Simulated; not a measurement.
A set of 12 reactions (isomerisation), with CCSD(T)/CBS values in kJ/mol:

```
                                    reaction      ΔE
                   `CCC#CCCCC` → `CC#CCCCCC`    -0.1
 `[CH3][AlH][CH](F)S` → `C[S][Al]([CH3])[F]`  -390.0
      `C[SiH2][O][GaH2]` → `C[SiH](O)[GaH2]`    85.7
                      `C=CBCI` → `CC1(I)BC1`    99.7
         `C[SiH](Cl)[SeH]` → `C[Se][SiH2]Cl`    55.8
`[AlH2][SiH]1CBC1` → `[AlH2][C]1([SiH3])BC1`    77.3
                      `C=C/N=C/S` → `C#CSCN`    72.2
           `C[N][SiH2]O`• → `C[SiH]([NH])O`•   -65.2
           `ClC[SiH2]CCl` → `CC(Cl)[SiH2]Cl`  -138.5
               `C[Si](N)(O)S` → `OCN[SiH2]S`   253.2
             `C=C(C)CC(C)C` → `CC/C=C(\C)CC`     0.7
    `O[SiH2][SiH](F)F` → `O[Si](F)(F)[SiH3]`   -51.1
```

Isolated molecules relaxed with PBE0-D4/def2-TZVP; ΔE leaves out vibrations. CBS: MP2 limit from def2 TZ/QZ plus the TZ coupled-cluster correction, frozen cores. This one scheme is used for every species. Double bonds are as drawn, so ΔE can hold a change between cis and trans. DFT in def2-TZVPP. B3LYP here is the variant with VWN-RPA as its local correlation; programs differ in this. No spin–orbit coupling; open shells (•) take unrestricted orbitals. def2 core potentials past Kr. For Ga, I, Se outer-core shells are correlated without core-valence functions, which leaves a few kJ/mol of doubt a bond. Scalar relativity is left out up to krypton. Each species was taken in one conformer, which may not be the lowest. Close contacts that the SMILES don't draw, and that count in the energies: S···Al 2.59 Å in `[CH3][AlH][CH](F)S`; I···B 2.67 Å in `C=CBCI`; B···I 2.58 Å in `CC1(I)BC1`.

(1) Give the mean, mean absolute and largest difference (level minus CCSD(T)/CBS, kJ/mol) for: PBE-D4, r2SCAN-D4, ωB97X-V, ωB97M-V, PBE, PBE0, B3LYP, MP2/def2-TZVPP, SCS-MP2/def2-TZVPP, HF/def2-QZVPP, MP2/def2-QZVPP, SCS-MP2/def2-QZVPP, HF/CBS(def2), MP2/CBS(def2). (Best estimate.)

The largest T1 diagnostic in the set is 0.015, for `C[N][SiH2]O`• (customary mark 0.045).

CCSD(T)/CBS is a level of theory with its own doubt, and the functionals carry their triple-zeta basis error, so these figures describe this set and don't rank the functionals.

## Answers

(1) The program gave:
| level | mean | mean absolute | largest |
| --- | --- | --- | --- |
| PBE-D4 | 1.3 | 11.9 | 32.0 |
| r2SCAN-D4 | 1.3 | 4.8 | 14.2 |
| ωB97X-V | 0.2 | 5.4 | 15.3 |
| ωB97M-V | 0.3 | 3.7 | 14.8 |
| PBE | 1.5 | 12.5 | 30.9 |
| PBE0 | 0.1 | 8.9 | 18.2 |
| B3LYP | 2.4 | 7.1 | 16.8 |
| MP2/def2-TZVPP | -2.8 | 5.4 | -13.0 |
| SCS-MP2/def2-TZVPP | -1.1 | 4.0 | 13.3 |
| HF/def2-QZVPP | 1.6 | 11.3 | 32.6 |
| MP2/def2-QZVPP | -3.2 | 6.4 | -14.3 |
| SCS-MP2/def2-QZVPP | -1.6 | 4.5 | 11.9 |
| HF/CBS(def2) | 1.6 | 11.3 | 32.6 |
| MP2/CBS(def2) | -3.7 | 6.9 | -15.3 |

Wall-clock times of runs on species here (9 to 22 atoms): PBE-D4/def2-TZVPP single point (24 runs), 1.1 to 6 s each on 2 to 4 threads, plus one NVIDIA H100 GPU for 4 of the runs; B97M-V/def2-TZVPP single point (20 runs), 3.2 to 20 s each on 2 to 4 threads, plus one NVIDIA H100 GPU for 4 of the runs; MP2/def2-QZVPP single point (23 runs), 8 to 51 s each on 2 to 4 threads, plus one NVIDIA H100 GPU for 4 of the runs; PBE0-D4/def2-TZVP vibrational analysis (16 runs), 34 s to 4.6 min each on 2 to 4 threads, plus one NVIDIA H100 GPU for one of the runs. They ran on various AMD EPYC, Arm Neoverse and Intel Xeon processors (where recorded). Some hosts and some GPUs were shared, so the times are rough. The program was a development build.
